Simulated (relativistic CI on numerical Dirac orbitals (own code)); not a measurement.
**Energy levels of Hs**

These numbers are calculated, not measured: Dirac-Coulomb-Breit CI, orbitals from a KLI potential per configuration, model QED, valence Slater integrals scaled by 0.85, P86 correlation energy added to each configuration (own radial code, finite nucleus).

Configurations in the expansion (outside the closed core [Rn] 5f14): 6d6.7s2, 6d7.7s, 6d8, 6d6.7s.7p, 6d5.7s2.7p, 6d6.7s.7d, 6d7.7p, 6d5.7s2.8s, 6d5.7s2.8p, 6d5.7s2.7d, 6d5.7s2.6f. Double excitations out of closed p, d and f shells are left out; levels of such configurations are missing from the list, as are those of other unlisted configurations, and high levels can miss mixing partners.

The lowest level is 6d6.7s2 5D_4, with 61 % of that term; Hund's rules for 6d6.7s2 give 5D with J = 4, in agreement.

```
No.  Configuration  Term  J  E (cm⁻¹)   %  Next component (%)  Landé g
  1        6d6.7s2    5D  4       0.0  61               28 3F    1.382
  2        6d6.7s2    3P  2    1695.6  44               25 5D    1.390
  3     6d5.7s2.7p   7P°  2    5573.0  46              18 5P°    1.967
  4        6d6.7s2    5D  3    7342.4  81               13 3F    1.429
  5        6d6.7s2    5D  0    7750.7  50               32 3P         
  6     6d5.7s2.7p   7P°  3    8211.4  28              25 5P°    1.566
  7        6d6.7s2    5D  1    8573.2  62               27 3P    1.427
  8        6d6.7s2    5D  4   11561.0  26               22 3H    1.121
  9        6d6.7s2    3F  2   14755.6  41               31 1D    0.937
 10        6d6.7s2    3G  5   15005.8  52               37 3H    1.150
 11     6d5.7s2.7p   7P°  2   15209.9  22              17 3F°    1.339
 12        6d6.7s2    3H  6   15869.6  78               21 1I    1.132
 13        6d6.7s2    3F  3   16729.2  39               28 3G    1.040
 14        6d6.7s2    5D  2   16818.0  58               22 3P    1.423
 15     6d5.7s2.7p   7P°  3   17821.2  19              18 3G°    1.167
 16      6d6.7s.7p   7P°  4   18019.2  25              22 7D°    1.574
 17         6d7.7s    5F  5   19249.0  76       12 6d6.7s2 3H    1.329
 18     6d5.7s2.7p   5D°  1   20237.0  37              15 5F°    1.164
 19     6d5.7s2.7p   5F°  2   20427.5  20              19 5D°    1.270
 20      6d6.7s.7p   7D°  5   21366.4  23              22 5F°    1.388
 21     6d5.7s2.7p   5G°  3   21666.0  15              14 3F°    1.335
 22     6d5.7s2.7p   3F°  2   21791.8  15              14 5P°    1.362
 23        6d6.7s2    3D  1   21978.9  47               27 3P    0.932
 24        6d6.7s2    3H  4   22034.2  43               16 3F    1.009
 25     6d5.7s2.7p   5D°  0   22181.3  51              21 3P°         
 26     6d5.7s2.7p   7P°  4   22316.8  21              15 5D°    1.367
 27        6d6.7s2    3D  2   22325.7  55               15 3F    1.139
 28        6d6.7s2    3P  0   22575.6  42               26 5D         
 29        6d6.7s2    3G  4   23497.1  36               28 3F    1.125
 30     6d5.7s2.7p   7P°  4   23567.7  17              14 5H°    1.287
 31        6d6.7s2    3P  0   23591.3  49               27 1S         
 32     6d5.7s2.7p   5F°  3   24421.8  17              15 3G°    1.107
 33        6d6.7s2    3D  3   24433.5  31               19 3F    1.257
 34      6d6.7s.7p   7D°  3   24594.2  27              15 7F°    1.469
 35     6d5.7s2.7p   3P°  1   24983.1  22              14 5D°    1.387
 36         6d7.7s    5F  4   25169.7  75                5 3G    1.280
 37     6d5.7s2.7p   3P°  2   25374.6  26              21 5P°    1.475
 38        6d6.7s2    1F  3   25615.7  39               25 3F    1.046
 39     6d5.7s2.7p   5G°  5   25695.9  24              18 5H°    1.212
 40     6d5.7s2.7p   3H°  6   25727.3  31              23 5G°    1.170
 41        6d6.7s2    3H  5   25877.1  46               38 3G    1.135
 42     6d5.7s2.7p   3F°  4   26410.1  16              14 3G°    1.225
 43      6d6.7s.7p   7F°  2   26549.0  24              19 7D°    1.413
 44     6d5.7s2.7p   5P°  3   26912.0  12              10 3D°    1.310
 45        6d6.7s2    3F  2   27247.3  23               17 3P    1.152
 46      6d6.7s.7p   7F°  4   27380.7  16   10 6d5.7s2.7p 3G°    1.285
 47        6d6.7s2    3P  1   27444.9  41        15 6d7.7s 3P    1.067
 48     6d5.7s2.7p   5P°  3   27647.4  17    12 6d6.7s.7p 5D°    1.407
 49        6d6.7s2    3G  3   28193.1  44               35 3F    0.940
 50     6d5.7s2.7p   5P°  1   28209.3  27    13 6d6.7s.7p 7D°    1.847
 51      6d6.7s.7p   7D°  2   28283.3  13   10 6d5.7s2.7p 3P°    1.359
 52     6d5.7s2.7p   3F°  4   28489.9  18              13 5F°    1.216
 53         6d7.7s    3P  1   28873.4  30       28 6d6.7s2 3P    1.475
 54         6d7.7s    5F  3   28977.5  59       10 6d6.7s2 3D    1.272
 55         6d7.7s    5F  2   29350.9  40               18 3D    1.230
 56        6d6.7s2    1I  6   29665.0  79               19 3H    1.035
 57      6d6.7s.7p   7D°  1   29803.3  33   24 6d5.7s2.7p 5P°    2.324
 58     6d5.7s2.7p   3F°  3   30094.8  13              12 7P°    1.285
 59      6d6.7s.7p   7D°  5   30262.1  23   18 6d5.7s2.7p 3G°    1.275
 60      6d6.7s.7p   7F°  0   30587.0  50              21 5D°         
 61        6d6.7s2    1G  4   30594.6  42        15 6d7.7s 1G    1.059
 62     6d5.7s2.7p   5F°  1   31112.0  39    10 6d6.7s.7p 7F°    0.876
 63     6d5.7s2.7p   3F°  4   31392.4  14    13 6d6.7s.7p 7P°    1.299
 64     6d5.7s2.7p   5P°  3   31435.6  21              15 3D°    1.303
 65         6d7.7s    5P  3   32082.1  74               19 5F    1.561
 66     6d5.7s2.7p   3H°  5   32086.4  14              11 1H°    1.155
 67      6d6.7s.7p   7F°  1   32133.6  19   19 6d5.7s2.7p 5D°    1.101
 68         6d7.7s    5P  2   32263.8  30               28 5F    1.267
 69     6d5.7s2.7p   3F°  2   32585.8  28              11 5F°    1.067
 70     6d5.7s2.7p   3F°  2   33114.4  19              18 5F°    1.008
```

Energies count from the lowest computed level; ° marks odd parity.

The mean weight of the leading LS term, summed over parents, in these 70 levels is 36 %, and that of the leading jj configuration (from the same eigenvectors) 50 %, so jj coupling describes them better and the LS labels are nominal.

Correlation outside the listed configurations is missing or only estimated: errors of thousands of cm⁻¹ between configurations and terms are usual at this charge. Rates and lifetimes follow the computed energies and can be off by large factors. The fine structure of a lone outer electron comes out too small, for d and f at times inverted, and misplaced configurations move strength between like terms.

LS names give the leading component of a level, which can be under half, so a name can repeat, a term be missing and a line seem to break the LS rules.

Timing: the calculation behind this took 4.4 s on one thread of Arm Neoverse N1. The host was shared, so the time is rough.
